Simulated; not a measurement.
Excited configurations of Pa IV: one electron is placed in a higher orbital outside [Rn] 5f1. The ground configuration is [Rn] 5f2. All-electron calculation, scalar-relativistic Kohn-Sham, r2SCAN, spin-polarised, spherical densities, finite nucleus; open shells are filled with parallel spins first (spin-orbit coupling, left out, can overturn this in heavy ions); meta-GGA in the generalised Kohn-Sham scheme; Fermi nuclear charge, rms radius 5.6995 fm. Program: a radial shooting solver on a logarithmic mesh with Libxc functionals. Excitation = E - E(ground); binding = E(ion) - E, where the ion is the core of charge +4; n* = 4/sqrt(2 binding) in atomic units, and the quantum defect is n - n*.

outer orbital  excitation (eV)  binding (eV)     n*  quantum defect  eigenvalue (eV)  <r> (bohr)
6f                      18.014        12.991  4.094           1.906          -11.100       4.813
7s                       4.732        26.272  2.879           4.121          -23.695       3.256
7p                      10.745        20.260  3.278           3.722          -18.163       3.985
7d                      16.958        14.047  3.937           3.063          -12.408       5.306
7f                      22.539         8.466  5.071           1.929           -7.426       8.270

Estimate the row for 6d.

Answer. excitation (eV) 3.455; binding (eV) 27.549; n* 2.811; quantum defect 3.189; eigenvalue (eV) -23.498; <r> (bohr) 2.493. The Delta-SCF ionisation energy is 31.005 eV (NIST Atomic Spectra Database: 30.9 eV, semi-empirical). Self-interaction in the functional shifts the binding energies and quantum defects, so they are the method's values and not measured ones. Open shells are spherical and high-spin; term and fine-structure splittings are not resolved. Spin-orbit splitting is averaged out at the scalar-relativistic level.

Time and hardware: 8 timed runs behind this took 0.21 to 0.29 s of wall time each (median 0.22 s), on one thread (processor not recorded).
